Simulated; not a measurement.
Reaction (formal exchange of groups at the Se–C bond): `CBC[SeH]` + `COC` → `COC[SeH]` + `CBC`

Computed with an electronic-structure code on PBE0-D4/def2-TZVP structures; ΔE is electronic, products minus reactants. CCSD(T)/CBS adds triple-zeta CCSD(T) − MP2 to the extrapolated MP2 energy (def2 sets, frozen cores). DFT in def2-TZVPP. For Se outer-core shells are correlated without core-valence functions, which leaves a few kJ/mol of doubt a bond. Scalar relativity is left out up to krypton. Each species was taken in one conformer, which may not be the lowest. Close contacts that the SMILES don't draw, and that count in the energies: Se···B 2.35 Å in `CBC[SeH]`.

`CBC[SeH]`:

Z-matrix (Å, degrees):
```
C
B 1 1.572
H 1 1.094 2 114.3
H 1 1.098 2 107.5 3 118.3
H 1 1.092 2 113.1 3 -124.8
C 2 1.553 1 121.9 3 -19.2
Se 2 2.350 1 112.0 3 44.8
H 2 1.201 1 120.5 3 168.4
H 6 1.086 2 122.3 1 -156.0
H 6 1.089 2 119.5 1 -6.6
H 7 1.467 2 92.3 1 149.9
```

`COC`:

```xyz
9

C     0.584   -0.998    0.106
O     0.509    0.318    0.574
C    -0.525    1.035   -0.039
H    -0.344   -1.552    0.306
H     1.407   -1.488    0.627
H     0.778   -1.032   -0.976
H    -1.505    0.577    0.156
H    -0.519    2.044    0.374
H    -0.384    1.096   -1.128
```

`COC[SeH]`:

Z-matrix (Å, degrees):
```
C
O 1 1.405
H 1 1.096 2 111.0
H 1 1.089 2 107.1 3 119.2
H 1 1.099 2 111.1 3 -121.6
C 2 1.379 1 114.1 3 64.8
Se 6 1.981 2 115.7 1 -70.8
H 6 1.095 2 112.5 1 52.0
H 6 1.089 2 107.5 1 173.0
H 7 1.468 6 95.9 2 92.0
```

`CBC`:

Z-matrix (Å, degrees):
```
C
B 1 1.558
H 1 1.093 2 113.7
H 1 1.102 2 105.5 3 114.6
H 1 1.092 2 115.1 3 -128.0
C 2 1.557 1 123.5 3 143.0
H 2 1.204 1 118.3 3 -36.9
H 6 1.102 2 105.4 1 -101.6
H 6 1.093 2 113.8 1 143.8
H 6 1.093 2 115.0 1 15.7
```

```csv
level,ΔE (kcal/mol)
r2SCAN,2.0
HF/def2-TZVPP,-1.1
HF/def2-QZVPP,-1.1
MP2/CBS(def2),3.9
```

Problem. What does CCSD(T)/CBS give? (An estimate is asked.)

Solution. The calculation gave: +2.9 kcal/mol. The listed levels differ from it by -0.9, -4.0, -4.0, 1.0 kcal/mol.

Largest T1 diagnostic among the species: 0.010.

In def2-TZVPP, CCSD(T) changes the Hartree–Fock value by +4.6 kcal/mol (the triples alone add +0.7 kcal/mol) and MP2 changes it by +5.6 kcal/mol.

CCSD(T)/CBS has its own doubt, a few kJ/mol and more with outer-core shells, so smaller differences from it don't rank the levels.

Wall times of runs on species here (9 to 11 atoms): PBE0-D4/def2-TZVPP single point (4 runs), 1.1 to 3 s each; PBE0-D4/def2-TZVP relaxation (4 runs), 6 to 31 s each; MP2/def2-QZVPP single point (4 runs), 7 to 23 s each; CCSD(T)/def2-TZVPP single point (4 runs), 17 s to 2.2 min each; PBE0-D4/def2-TZVP vibrational analysis (3 runs), 36 s to 2 min each. They ran on 2 to 4 threads of Arm Neoverse V1 or Arm Neoverse V2 (where recorded). Some hosts were shared, and the program was a development build.
